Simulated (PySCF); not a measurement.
## Two-component Hartree-Fock for Fl (flerovium, neutral)

Start: [Rn] 5f14 6d10 7s2 7p2; 7p1/2 filled at m_j = -1/2, +1/2. Calculated with PySCF 2.14 in dyall-v3z with one added diffuse shell each of s, p, d, f type (31s30p21d14f, 324 functions): generalised Hartree-Fock with the X2C-1e Hamiltonian and a Gaussian nucleus; spin-orbit coupling (SO) screened by Boettger's factors.

| spinor shell | electrons | ε, screened SO (eV) | weight of nominal j (screened SO) | rms radius, screened SO (bohr) |
| --- | --- | --- | --- | --- |
| 1s1/2 | 2 | -201554.9 | 1.000 | 0.0104 |
| 2s1/2 | 2 | -41556.4 | 1.000 | 0.0429 |
| 2p1/2 | 2 | -40469.1 | 1.000 | 0.0348 |
| 2p3/2 | 4 | -28515.8 | 1.000 | 0.0478 |
| 3s1/2 | 2 | -11297.0 | 1.000 | 0.111 |
| 3p1/2 | 2 | -10771.1 | 1.000 | 0.104 |
| 3p3/2 | 4 | -7849.8 | 1.000 | 0.129 |
| 3d3/2 | 4 | -7049.5 | 1.000 | 0.111 |
| 3d5/2 | 6 | -6555.2 | 1.000 | 0.117 |
| 4s1/2 | 2 | -3313.5 | 1.000 | 0.236 |
| 4p1/2 | 2 | -3054.7 | 1.000 | 0.233 |
| 4d3/2 | 4 | -1812.3 | 1.000 | 0.271 |
| 4d5/2 | 6 | -1674.7 | 1.000 | 0.283 |
| 4f5/2 | 6 | -1150.7 | 1.000 | 0.261 |
| 4f7/2 | 8 | -1110.5 | 1.000 | 0.266 |
| 5s1/2 | 2 | -897.28 | 1.000 | 0.466 |
| 5p1/2 | 2 | -778.87 | 1.000 | 0.475 |
| 5p3/2 | 4 | -535.71 | 1.000 | 0.562 |
| 5d3/2 | 4 | -362.36 | 1.000 | 0.595 |
| 5d5/2 | 6 | -326.63 | 1.000 | 0.621 |
| 6s1/2 | 2 | -179.80 | 1.000 | 0.947 |
| 6p1/2 | 2 | -134.44 | 1.000 | 1.01 |
| 5f5/2 | 6 | -115.93 | 1.000 | 0.717 |
| 5f7/2 | 8 | -107.98 | 1.000 | 0.733 |
| 6p3/2 | 4 | -79.019 | 1.000 | 1.25 |
| 6d3/2 | 4 | -23.851 | 1.000 | 1.61 |
| 6d5/2 | 6 | -18.918 | 1.000 | 1.71 |
| 7s1/2 | 2 | -18.014 | 1.000 | 2.37 |
| 7p1/2 | 2 | -8.478 | 1.000 | 3.01 |

(1) Where does 4p3/2 lie, and what is the 4p spin-orbit splitting (screened SO)?

```json
{"quantity": "E (hartree)", "screened SO": "-49668.53993"}
{"quantity": "M_J", "screened SO": "0"}
{"quantity": "⟨J²⟩", "screened SO": "0.000"}
{"quantity": "⟨L²⟩", "screened SO": "2.380"}
{"quantity": "⟨S²⟩", "screened SO": "2.380"}
```

Breit and QED terms are absent; they matter most for the inner s and p1/2 levels.

Densities and radii are taken from the X2C orbitals without a picture-change correction, which distorts them close to the nucleus.

Results:

(1) At -2209.4 eV, 845.29 eV above 4p1/2.

Cost: the PySCF run behind this took 67 s on 8 threads of Intel Xeon 6975P-C. The host was shared, so the time is rough. Work shared with other runs, such as the integrals, isn't counted.
